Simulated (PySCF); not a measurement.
Species: C2H11BP2Si.
SMILES with atom numbers: `[CH3:1][B:2]([CH3:3])[PH:4][SiH2:5][PH2:6]` (hydrogens: H7, H8, H9 on C1; H10, H11, H12 on C3; H13 on P4; H14, H15 on Si5; H16, H17 on P6)

Cartesian coordinates in Å at the PBE0-D3(BJ)/def2-SVP level; atoms count from 1:
```
atom  x, y, z in Å
C1    -1.0590    1.5163   -1.1300
B2    -1.1057    0.6198    0.1570
C3    -1.8545   -0.7621    0.1459
P4    -0.3158    1.2372    1.7832
Si5    1.1278   -0.4420    2.1590
P6     2.3408   -0.9014    0.2982
H7    -1.8695    1.3079   -1.8459
H8    -0.1094    1.2593   -1.6399
H9    -1.0114    2.5975   -0.9316
H10   -2.9361   -0.5507    0.0523
H11   -1.5924   -1.3349   -0.7606
H12   -1.7148   -1.4042    1.0271
H13    0.6110    2.2074    1.2989
H14    0.3384   -1.6132    2.6488
H15    2.0838   -0.0241    3.2288
H16    1.2564   -1.5885   -0.3323
H17    2.9208   -2.1042    0.8133
```

Linear response at CAM-B3LYP/def2-SVPD (PySCF, frozen core in the response, non-relativistic). Isolated species at its PBE0-D3(BJ)/def2-SVP geometry (one conformer only).

Static isotropic polarisability: 122.72 au (18.19 Å³), principal values 109.0, 123.9, 135.3 au.

Q: What is the polarisability at 1064 nm and at the sodium D line?

A: 124.20 au at 1064 nm (+1.2 %), 127.74 au at 589.3 nm (+4.1 %). The rise at 589.3 nm is 3.41 times that at 1064 nm; a pure ω² law gives 3.26. The lowest singlet lies at 249 nm, shorter than both wavelengths.

Q: What is the isotropic C6 coefficient between two such molecules, C6 = (3/π)∫α(iω)² dω?

A: 5049 au (Eh·bohr⁶) by a ten-point quadrature over imaginary frequencies, which is 3020 eV·Å⁶ or 291 J·nm⁶/mol.

Q: Which effective excitation energy ω̄ makes London's formula C6 = (3/4)α²ω̄ exact here?

A: ω̄ = 4·C6/(3α²) = 0.447 Eh = 12.2 eV. A one-pole form α(ω) = α/(1 − ω²/ω̄²) fitted to the 1064 nm value gives 10.7 eV.

Q: How anisotropic is the static polarisability, by Δα² = ½[(α1 − α2)² + (α2 − α3)² + (α3 − α1)²]?

A: Δα = 22.8 au, or 0.19 of the isotropic value.

Q: How many electrons N does the Slater–Kirkwood formula C6 = (3/4)·√N·α^(3/2) need to give this C6?

A: N = (4·C6/3)²/α³ = 24.5; the species has 72 electrons in all.

Q: What n − 1 at the D line would an ideal gas of it have at 273.15 K and 1 atm (2.6868 × 10¹⁹ cm⁻³), by n − 1 = 2π·N·α′?

A: 31.96 × 10⁻⁴, a formal value whether or not that pressure can be reached.

Q: The lowest 6 singlets have (eV, f): 4.98, 0.037; 6.04, 0.047; 6.20, 0.077; 6.24, 0.027; 6.28, 0.014; 6.48, 0.006. What share of the static polarisability do they carry in the sum over states α = Σ f/ω²?

A: 4.41 au, 3.6 % of α; the largest term, 1.48 au, is that of the state at 6.20 eV. Their oscillator strengths add up to 0.21. Higher states carry the rest.

The TDDFT CAM-B3LYP/def2-SVPD run behind this (17 atoms in its input) took 1.9 min of wall time on one thread (processor not recorded).
